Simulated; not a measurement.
Reaction (ligand exchange at the Al–S bond): `[AlH2][S][AlH][SiH3]` + NH₃ → `[NH2][AlH][SiH3]` + `[AlH2][SH]`

Calculated with an electronic-structure code (gas phase, PBE0-D4/def2-TZVP geometries, no zero-point term in ΔE). CCSD(T)/CBS adds triple-zeta CCSD(T) − MP2 to the extrapolated MP2 energy (def2 sets, frozen cores). This one scheme is used for every species. DFT in def2-TZVPP. One conformer a species, not always the lowest. Close contacts that the SMILES don't draw, and that count in the energies: H···Al 2.01 Å in `[AlH2][S][AlH][SiH3]`.

Q: Is it downhill or uphill in electronic energy at CCSD(T)/CBS, and by how much? (Estimate.)

A: Computed: Uphill: ΔE = +7.9 kcal/mol.

Q: What do these levels give: PBE0-D4, CAM-B3LYP-D4, ωB97X-V, B2PLYP, BLYP, r2SCAN, PBE0, r2SCANh, MP2/def2-SVP, MP2/def2-QZVPP, SCS-MP2/def2-QZVPP, HF/CBS(def2)? (Best estimate.)

A: Computed: PBE0-D4 10.4, CAM-B3LYP-D4 3.8, ωB97X-V 6.6, B2PLYP 4.2, BLYP 0.9, r2SCAN 8.5, PBE0 8.7, r2SCANh 8.6, MP2/def2-SVP 4.9, MP2/def2-QZVPP 8.4, SCS-MP2/def2-QZVPP 6.2, HF/CBS(def2) 0.3 kcal/mol.

Q: What do rigid-rotor, harmonic-oscillator terms from PBE0-D4/def2-TZVP frequencies (298.15 K, 1 bar) make of the CCSD(T)/CBS value? (Best estimate.)

A: the program gave: ΔZPE = -2.1 kcal/mol, ΔH = +5.7 kcal/mol, ΔS = 35 J/(mol·K), ΔG = +3.2 kcal/mol.

Largest T1 diagnostic among the species: 0.013.

In def2-TZVPP, CCSD(T) changes the Hartree–Fock value by +6.3 kcal/mol (the triples alone add +1.4 kcal/mol) and MP2 changes it by +7.3 kcal/mol. Leaving LDA and LC-ωPBE aside and taking each functional with its dispersion term where it has one, the values, not all of them listed here, spread over 6.6 kcal/mol, from CAM-B3LYP-D4 to HSE06-D4. LDA lies +2.3 kcal/mol from PBE without D4.

Wall-clock times of runs on species here (4 to 10 atoms): CCSD(T)/def2-SVP single point (4 runs), 0.5 to 4.2 s each; HSE06-D4/def2-TZVPP single point, 1.9 s; CAM-B3LYP-D4/def2-TZVPP single point (4 runs), 0.56 to 9 s each; PBE0-D4/def2-TZVP relaxation (4 runs), 2.4 s to 2.3 min each; MP2/def2-QZVPP single point (2 runs), 13 to 48 s each; PBE0-D4/def2-TZVP vibrational analysis (4 runs), 7.5 s to 4.4 min each. They ran on 2 threads of various AMD EPYC and Arm Neoverse processors (where recorded). Some hosts were shared with other jobs. The program was a development build.
